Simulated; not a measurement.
Calculated with an electronic-structure code (gas phase, PBE0-D4/def2-TZVP geometries, no zero-point term in ΔE). CBS: MP2 limit from def2 TZ/QZ plus the TZ coupled-cluster correction, frozen cores. This one scheme is used for every species. Functionals use def2-TZVPP. def2 core potentials past Kr. For In, Se outer-core shells are correlated without core-valence functions, which leaves a few kJ/mol of doubt a bond. Scalar relativity is left out up to krypton. One conformer a species, not always the lowest.

`[CH3][In]([F])[SeH]` + SiH₄ → `[CH3][In]([F])[SiH3]` + H₂Se  (formal exchange of groups at the In–Se bond)

`[CH3][In]([F])[SeH]`:

```xyz
8

C    -1.556    0.129    0.403
In    0.487   -0.133   -0.133
F     1.053   -1.985   -0.455
Se    2.457    1.345   -0.483
H    -1.750    1.159    0.695
H    -2.177   -0.135   -0.454
H    -1.786   -0.544    1.229
H     3.270    0.163   -0.802
```

SiH₄:

Cartesian coordinates in Å:
```
Si 0.000 0.000 0.000
H 0.770 -1.269 0.027
H -0.428 0.348 1.378
H -1.197 -0.166 -0.863
H 0.854 1.086 -0.542
```

`[CH3][In]([F])[SiH3]`:

Z-matrix (Å, degrees):
```
C
In 1 2.137
H 1 1.091 2 108.5
H 1 1.091 2 108.5 3 117.5
H 1 1.089 2 112.2 3 -121.2
F 2 1.977 1 108.0 3 -61.5
Si 2 2.561 1 143.9 3 118.4
H 7 1.487 2 109.4 1 119.9
H 7 1.487 2 109.4 1 -120.8
H 7 1.488 2 111.7 1 -0.4
```

H₂Se:

```xyz
3

Se    0.617    0.278   -0.099
H    -0.075   -0.296    1.059
H    -0.542    0.018   -0.960
```

```csv
level,ΔE (kJ/mol)
LDA (SPW92),67.8
revPBE-D4,71.9
r2SCAN-D4,79.8
r2SCANh-D4,80.5
B2PLYP,83.7
CCSD/def2-SVP,82.3
CCSD(T)/def2-SVP,82.3
MP2/def2-QZVPP,89.4
```

Question: What does CCSD(T)/CBS give? (Estimate.)

Answer: Computed: +84.1 kJ/mol. The listed levels differ from it by -16.3, -12.2, -4.3, -3.6, -0.4, -1.8, -1.8, 5.3 kJ/mol.

Largest T1 diagnostic among the species: 0.014.

Leaving LDA and LC-ωPBE aside and taking each functional with its dispersion term where it has one, the values, not all of them listed here, spread over 15.4 kJ/mol, from PBE-D4 to BHLYP-D4. From BLYP to BHLYP (50 % exact exchange), in def2-TZVPP and without D4, ΔE moves by +9.3 kJ/mol.

CCSD(T)/CBS has its own doubt, a few kJ/mol and more with outer-core shells, so smaller differences from it don't rank the levels.

Wall times of runs on species here (3 to 10 atoms): revPBE-D4/def2-TZVPP single point (4 runs), 0.45 to 2 s each; PBE0-D4/def2-TZVPP single point (4 runs), 0.45 to 3.3 s each; CCSD(T)/def2-SVP single point (4 runs), 0.15 to 9.5 s each; LC-wPBE/def2-TZVPP single point (2 runs), 0.72 to 2.9 s each; PBE0-D4/def2-TZVP relaxation (4 runs), 2 to 34 s each; PBE0-D4/def2-TZVP vibrational analysis (4 runs), 4.5 s to 1.9 min each. They ran on 2 to 4 threads of AMD EPYC 7R13 (where recorded). Some hosts were shared, so the times are rough. The program was a development build.
